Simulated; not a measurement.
Ds I, configuration [Rn] 5f14 6d8 7s1 7d1 (a chosen configuration; the ground configuration is not known). All-electron calculation, scalar-relativistic Kohn-Sham, PBE, spin-unpolarised, spherical densities, finite nucleus; Fermi nuclear charge, rms radius 6.05 fm (estimated from 0.836 A^(1/3) + 0.57 fm). Program: a radial shooting solver on a logarithmic mesh with Libxc functionals.

Normalised radial functions P(r) = r R(r), r in bohr:

r,5d,6p,7d
0.001903,0.0004,0.0144,0.0000
0.003253,0.0016,0.0317,0.0001
0.005515,0.0061,0.0659,0.0002
0.009427,0.0230,0.1269,0.0007
0.01611,0.0803,0.2031,0.0026
0.02732,0.2356,0.2116,0.0076
0.04669,0.5211,-0.0023,0.0167
0.0798,0.5990,-0.2992,0.0189
0.1364,-0.2322,0.0456,-0.0083
0.2313,-0.8449,0.3699,-0.0254
0.3953,0.7808,-0.5310,0.0291
0.6756,1.3781,0.1787,0.0133
1.145,0.3379,1.0865,-0.0715
1.958,0.0130,0.4174,-0.0430
3.346,0.0000,0.0318,0.0882
5.719,0.0000,0.0003,0.2406
9.697,0.0000,0.0000,0.3354
16.57,0.0000,0.0000,0.1547
28.33,0.0000,0.0000,0.0134

5d: eigenvalue -250.29 eV, 2 radial nodes at r = 0.123, 0.322 bohr, <r> = 0.614 bohr, 90 % of the charge inside 0.884 bohr. 6p: eigenvalue -59.915 eV, 4 radial nodes at r = 0.0465, 0.132, 0.295, 0.636 bohr, <r> = 1.23 bohr, 90 % of the charge inside 1.75 bohr. 7d: eigenvalue -0.720 eV, 4 radial nodes at r = 0.121, 0.310, 0.730, 2.41 bohr, <r> = 10.4 bohr, 90 % of the charge inside 15.3 bohr.

The calculation behind this took 0.2 s of wall time on one thread (processor not recorded).
